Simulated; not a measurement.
Calculated with an electronic-structure code (gas phase, PBE0-D4/def2-TZVP geometries, no zero-point term in ΔE). CCSD(T)/CBS is the MP2 limit (def2-TZVPP, def2-QZVPP) plus CCSD(T) − MP2 in def2-TZVPP, frozen cores. This one scheme is used for every species. DFT in def2-TZVPP. Each species was taken in one conformer, which may not be the lowest.

Reaction (ligand exchange at the Al–C bond): `B[CH2][AlH][CH3]` + CH₃SH → `[CH3][AlH][S]C` + `BC`

```json
{"species": "`B[CH2][AlH][CH3]`", "LDA (SPW92) energy (Eh)": "-346.19934"}
{"species": "CH₃SH", "LDA (SPW92) energy (Eh)": "-436.95472"}
{"species": "`[CH3][AlH][S]C`", "LDA (SPW92) energy (Eh)": "-717.92831"}
{"species": "`BC`", "LDA (SPW92) energy (Eh)": "-65.25154"}
```

Q: Work out ΔE.

A: ΔE = (-717.92831) + (-65.25154) − (-346.19934) − (-436.95472) = -0.02579 Eh = -0.70 eV. CCSD(T)/CBS gives -0.80 eV.

Largest T1 diagnostic among the species: 0.011.

From BLYP to BHLYP (50 % exact exchange), in def2-TZVPP and without D4, ΔE moves by −0.07 eV. Leaving LDA and LC-ωPBE aside and taking each functional with its dispersion term where it has one, the values, not all of them listed here, spread over 0.10 eV, from BHLYP-D4 to PBE-D4. LDA lies +0.04 eV from PBE without D4. In def2-TZVPP, CCSD(T) changes the Hartree–Fock value by +0.15 eV (the triples alone add +0.01 eV) and MP2 changes it by +0.12 eV.

Wall times of runs on species here (6 to 12 atoms): PBE0-D4/def2-TZVPP single point (4 runs), 0.35 to 3.9 s each; CCSD(T)/def2-TZVPP single point (4 runs), 1.4 s to 2.5 min each. They ran on 2 to 4 threads of AMD EPYC 9R45 or Intel Xeon 6975P-C (where recorded). Some hosts were shared with other jobs. The program was a development build.
